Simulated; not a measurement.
Results at the PBE0-D4/def2-TZVP geometry: LUMO energy (PBE0/def2-TZVPP) -2.16 eV; size of the dipole moment (ωB97M-V/def2-TZVPP) 3.58 D; HOMO energy (PBE0/def2-TZVPP) -9.48 eV.

Question: Which molecule gave them?
A. `C[O][Sn]([NH2])([F])[F]`
B. `C#[C][Sn]([F])([F])[Cl]`
C. `[F][Sn]([F])([I])[I]`
D. `[CH3][Sn]([F])([F])[F]`

Answer: B. The others give `[F][Sn]([F])([I])[I]`: -3.49, 2.80, -8.50; `[CH3][Sn]([F])([F])[F]`: -1.82, 4.65, -10.20; `C[O][Sn]([NH2])([F])[F]`: -1.86, 2.08, -8.48.

Wall times of runs on species here: PBE0-D4/def2-TZVP vibrational analysis (4 runs), 65 s to 2.1 min each. They ran on 2 to 4 threads of Arm Neoverse V2 (where recorded), plus one NVIDIA H100 GPU for one of the runs. Some shared hosts and GPUs; development build.
